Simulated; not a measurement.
`[AlH2][B]([SiH3])O[SiH3]` + `[SiH3][AlH][SH]` → `[AlH2][S][AlH][SiH3]` + `[SiH3]BO[SiH3]`  (cleavage of the Al–B bond)

Computed with an electronic-structure code on PBE0-D4/def2-TZVP structures; ΔE is electronic, products minus reactants. CBS: MP2 limit from def2 TZ/QZ plus the TZ coupled-cluster correction, frozen cores. Functionals use def2-TZVPP. Each species was taken in one conformer, which may not be the lowest. Close contacts that the SMILES don't draw, and that count in the energies: H···Al 2.01 Å in `[AlH2][S][AlH][SiH3]`.

CCSD(T)/CBS gives -164.5 kJ/mol.

(1) Another level gave -145.9 kJ/mol. Which?
A. BLYP-D4/def2-TZVPP
B. PBE0-D4/def2-TZVPP
C. PBE-QIDH/def2-TZVPP
D. BLYP/def2-TZVPP

Largest T1 diagnostic among the species: 0.014.

Answers

(1) D. BLYP -145.9, BLYP-D4 -150.4, PBE0-D4 -159.8, PBE-QIDH -168.9 kJ/mol.

From PBE to PBE0 (25 % exact exchange), in def2-TZVPP and without D4, ΔE moves by −8.0 kJ/mol. At CCSD(T), def2-SVP lies +5.5 kJ/mol from the extrapolated value and def2-TZVPP +3.7 kJ/mol.

CCSD(T)/CBS has its own doubt, a few kJ/mol and more with outer-core shells, so smaller differences from it don't rank the levels.

Wall times of runs on species here (8 to 13 atoms): BLYP-D4/def2-TZVPP single point (4 runs), 1.8 to 6 s each; CCSD(T)/def2-TZVPP single point (4 runs), 26 s to 10 min each. They ran on 2 to 4 threads of various Arm Neoverse and Intel Xeon processors. The hosts were shared, and the program was a development build.
